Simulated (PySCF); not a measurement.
# C₆ coefficients of unlike pairs at UHF

Calculated with PySCF 2.14 from the dipole response of each species, C₆(A,B) = (3/π) ∫ α_A(iu) α_B(iu) du, in atomic units, from isotropic polarisabilities. For ions this is the dispersion term alone; charge-induced terms of lower order in 1/R come first.

```tsv
species	configuration	basis	relativity	α (bohr³)	C₆ (like pair)
Cu²⁺	[Ar] 3d9 (2D)	dyall-av2z (16s12p7d2f)	none	2.357	6.027
Mo⁺	[Kr] 4d5 (6S)	aug-cc-pVTZ-PP with ECP28MDF (6s6p5d3f2g)	core potential	18.04	115.3
Kr	[Kr] (1S)	aug-cc-pVTZ-DK (7s6p4d2f)	spin-free X2C	16.21	124.5
Rn	[Rn] (1S)	x2c-TZVPPall with one added diffuse shell each of s, p, d, f type (12s8p7d4f)	spin-free X2C	32.42	397.7
```

Estimate C₆ for Kr with Mo⁺.

The integral gives 119.2. The combination rule 2 C_A C_B / (C_A α_B/α_A + C_B α_A/α_B) gives 118.5 and the geometric mean 119.8.

No spin-orbit coupling is included.

The other pairs:

```tsv
pair	C₆
Kr, Cu²⁺	24.85
Rn, Mo⁺	213.4
Rn, Kr	221.4
Mo⁺, Cu²⁺	23.90
Rn, Cu²⁺	43.37
```
